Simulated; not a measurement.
Calculated with an electronic-structure code (gas phase, PBE0-D4/def2-TZVP geometries, no zero-point term in ΔE). CCSD(T)/CBS is the MP2 limit (def2-TZVPP, def2-QZVPP) plus CCSD(T) − MP2 in def2-TZVPP, frozen cores. This one scheme is used for every species. DFT in def2-TZVPP. One conformer a species, not always the lowest.

Consider the cleavage of the Si–Si bond: `F[Si](F)(Cl)[SiH](Cl)Cl` + `C=C[SiH2]N` → `C=C[SiH2]N[SiH](Cl)Cl` + `F[SiH](F)Cl`.

```csv
level,ΔE (kJ/mol),difference from CCSD(T)/CBS
r2SCAN-D4,-92.5,8.4
PBE0-D4,-84.5,16.4
ωB97X-V,-94.9,6.0
ωB97M-V,-101.8,-0.9
B2PLYP,-96.8,4.1
r2SCAN,-91.1,9.8
PBE0,-81.2,19.7
HF/def2-TZVPP,-107.1,-6.2
MP2/def2-TZVPP,-111.1,-10.2
SCS-MP2/def2-TZVPP,-109.5,-8.6
CCSD/def2-TZVPP,-103.8,-2.9
CCSD(T)/def2-TZVPP,-103.2,-2.3
MP2/def2-QZVPP,-110.2,-9.3
SCS-MP2/def2-QZVPP,-108.6,-7.7
MP2/CBS(def2),-108.8,-7.9
CCSD/CBS(def2),-101.5,-0.6
CCSD(T)/CBS,-100.9,0
```

Largest T1 diagnostic among the species: 0.011.

From PBE to PBE0 (25 % exact exchange), in def2-TZVPP and without D4, ΔE moves by −9.8 kJ/mol. The D4 term adds −5.4 kJ/mol with B3LYP and −3.3 kJ/mol with PBE0; it sums over pairs of atoms, weighted by their polarisabilities, and B3LYP, whose exchange is more repulsive, gets the larger term.

B3LYP here is the variant with VWN-RPA as its local correlation; programs differ in this.

CCSD(T)/CBS has its own doubt, a few kJ/mol and more with outer-core shells, so smaller differences from it don't rank the levels.

Wall-clock times of runs on species here (5 to 14 atoms): PBE0-D4/def2-TZVPP single point (4 runs), 3.4 to 6.5 s each on 2 threads, plus one NVIDIA H100 GPU for 2 of the runs; PBE0-D4/def2-TZVP vibrational analysis (2 runs), 52 s to 5.3 min each on 2 threads. The processor was AMD EPYC 7R13 (where recorded). Some hosts and some GPUs were shared, and the program was a development build.
